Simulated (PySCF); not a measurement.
## Core levels of SMILES [SnH3][N]1CCC=N1, C3H8N2Sn

Molfile (atoms numbered from 1):
```
C3H8N2Sn
     RDKit          3D

 14 14  0  0  0  0  0  0  0  0999 V2000
    3.1883    1.1079   -0.2857 Sn  0  0  0  0  0  4  0  0  0  0  0  0
    1.1398    0.9782   -0.2522 N   0  0  0  0  0  0  0  0  0  0  0  0
    0.3012    0.2287    0.6877 C   0  0  0  0  0  0  0  0  0  0  0  0
   -1.1035    0.7545    0.3664 C   0  0  0  0  0  0  0  0  0  0  0  0
   -0.7475    2.0421   -0.3324 C   0  0  0  0  0  0  0  0  0  0  0  0
    0.4876    2.0965   -0.6709 N   0  0  0  0  0  0  0  0  0  0  0  0
    3.7319   -0.4780    0.0669 H   0  0  0  0  0  0  0  0  0  0  0  0
    3.7329    2.2139    0.9109 H   0  0  0  0  0  0  0  0  0  0  0  0
    3.6108    1.6183   -1.8557 H   0  0  0  0  0  0  0  0  0  0  0  0
    0.5674    0.4617    1.7389 H   0  0  0  0  0  0  0  0  0  0  0  0
    0.4098   -0.8568    0.5456 H   0  0  0  0  0  0  0  0  0  0  0  0
   -1.6529    0.0881   -0.3248 H   0  0  0  0  0  0  0  0  0  0  0  0
   -1.7314    0.8862    1.2596 H   0  0  0  0  0  0  0  0  0  0  0  0
   -1.4410    2.8308   -0.6303 H   0  0  0  0  0  0  0  0  0  0  0  0
  1  2  1  0
  2  3  1  0
  3  4  1  0
  4  5  1  0
  5  6  2  0
  6  2  1  0
  1  7  1  0
  1  8  1  0
  1  9  1  0
  3 10  1  0
  3 11  1  0
  4 12  1  0
  4 13  1  0
  5 14  1  0
M  END
```

Calculated values (PySCF integrals, density fitting): core levels, PBE0/pcJ-1 (dyall-v2z on Sn), no solvent, finite nuclei, structure from PBE0-D3(BJ)/def2-SVP.

Spinor energies are not binding energies: they lack relaxation and carry the functional's self-interaction error, while the splittings of deep shells compare well with spectra.

Q: List the spinor energies −ε of Sn1 between 25 eV and 9 keV with their spin–orbit splittings (spin–orbit X2C-1e with SNSO screening).

A: 
```json
{"shell": "2s", "−ε (eV)": "4409.7", "splitting (eV)": ""}
{"shell": "2p1/2", "−ε (eV)": "4115.8", "splitting (eV)": "230.22"}
{"shell": "2p3/2", "−ε (eV)": "3885.6", "splitting (eV)": ""}
{"shell": "3s", "−ε (eV)": "861.3", "splitting (eV)": ""}
{"shell": "3p1/2", "−ε (eV)": "741.7", "splitting (eV)": "42.51"}
{"shell": "3p3/2", "−ε (eV)": "699.2", "splitting (eV)": ""}
{"shell": "3d3/2", "−ε (eV)": "488.5", "splitting (eV)": "8.64"}
{"shell": "3d5/2", "−ε (eV)": "479.8", "splitting (eV)": ""}
{"shell": "4s", "−ε (eV)": "140.63", "splitting (eV)": ""}
{"shell": "4p1/2", "−ε (eV)": "100.35", "splitting (eV)": "7.67"}
{"shell": "4p3/2", "−ε (eV)": "92.68", "splitting (eV)": ""}
{"shell": "4d3/2", "−ε (eV)": "29.34", "splitting (eV)": "1.07"}
{"shell": "4d5/2", "−ε (eV)": "28.27", "splitting (eV)": ""}
```

Q: What binding energies does ΔSCF with one localised hole give?

A: 
```tsv
atom	line	binding energy (eV)	−ε less binding energy (eV)	partner line (eV)
Sn1	3d5/2	490.46	-10.62	3d3/2 499.10
```

−ε falls short of the binding energy where the functional's self-interaction lifts the orbital by more than relaxation lowers the ion. The partner line adds the orbital splitting. Absolute values are off by a few eV, shifts between compounds are better.

Run time: the PySCF run behind this (14 atoms in its input) needed 3.3 min of wall time on one thread of Arm Neoverse V2, with a peak memory of 1.7 GiB. The host was shared with other jobs, which can slow a run.
